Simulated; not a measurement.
These are the eigenvalues of the occupied orbitals of an atom or ion with whole-number occupations (hartree). All-electron calculation, Dirac Kohn-Sham, PBE, spin-unpolarised, spherical densities, finite nucleus; Fermi nuclear charge, rms radius of each element as measured or else 0.836 A^(1/3) + 0.57 fm. Program: a radial shooting solver on a logarithmic mesh with Libxc functionals.

orbital  eigenvalue
1s1/2     -5632.611
2s1/2     -1100.922
2p1/2     -1067.942
2p3/2     -816.9373
3s1/2     -287.9954
3p1/2     -272.3981
3p3/2     -212.8850
3d3/2     -188.3930
3d5/2     -177.2382
4s1/2     -78.47066
4p1/2     -71.09584
4p3/2     -54.72822
4d3/2     -43.13193
4d5/2     -40.27984
4f5/2     -24.99968
4f7/2     -24.19365
5s1/2     -18.87383
5p1/2     -15.75937
5p3/2     -11.41525
5d3/2      -6.86489
5d5/2      -6.22876
6s1/2      -3.25459
6p1/2      -2.28840
6p3/2      -1.57405
5f5/2      -1.16731
5f7/2      -1.06706
7s1/2      -0.59751
6f5/2      -0.09260
6f7/2      -0.09227

Which element is it, and in what charge state? The configuration may be excited. Open shells, if any, are shared by 2j + 1.

Answer. Z = 103, lawrencium, charge +1: Lr+ in [Xe] 4f14 5d10 5f14 6s1 6p6 7s2 6f1. The list shows which subshells hold electrons but not how many an open one holds; the 1s level, -5632.6 hartree, gives Z - s = 106.1 by -(Z - s)^2/2, which with screening and relativity narrows Z to a few neighbours, and the depths of the outer levels then fix element, charge and occupations together.

Time and hardware: the calculation behind this took 0.17 s on one thread (processor not recorded).
